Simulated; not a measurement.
Species: C₂H₂BCl₂, net charge 0, doublet state. It need not be the lowest isomer of its formula. SMILES: C=[C]B(Cl)Cl
Geometry from a B3LYP-D3(BJ)/def2-TZVP optimisation:
```xyz
7

C     -2.6300    -0.5746     0.4765
C     -1.3875    -0.3032     0.2514
B      0.0376     0.0082    -0.0068
Cl     0.4979     1.5792    -0.6602
Cl     1.2837    -1.1899     0.3374
H     -3.1018    -0.3631     1.4353
H     -3.2674    -1.0285    -0.2812
```
Charge 0, spin multiplicity 2.

Atomisation energy built up term by term with the program (kcal/mol; UHF references for open shells; valence terms freeze the core; atomic spin-orbit terms are left out). Basis-set limits of correlation are two-point, X^-3; Hartree-Fock from the larger set.

The UHF reference is spin-contaminated (<S^2> 0.14 over the pure value in the largest basis). 

```
term                                            basis  kcal/mol
-----------------------  ----------------------------  --------
Hartree-Fock                              cc-pV(Q+d)Z    500.35
CCSD correlation         CBS(cc-pV(T+d)Z,cc-pV(Q+d)Z)         …
(T)                      CBS(cc-pV(T+d)Z,cc-pV(Q+d)Z)         …
core correlation                            cc-pwCVTZ      3.82
scalar relativity (X2C)    cc-pVTZ-DK against cc-pVTZ     -0.80
sum: De                                                       …
```

Question: Complete the blanks.

Answer: 
- CCSD correlation, kcal/mol: 143.39
- (T), kcal/mol: 14.90
- sum: De, kcal/mol: 661.7
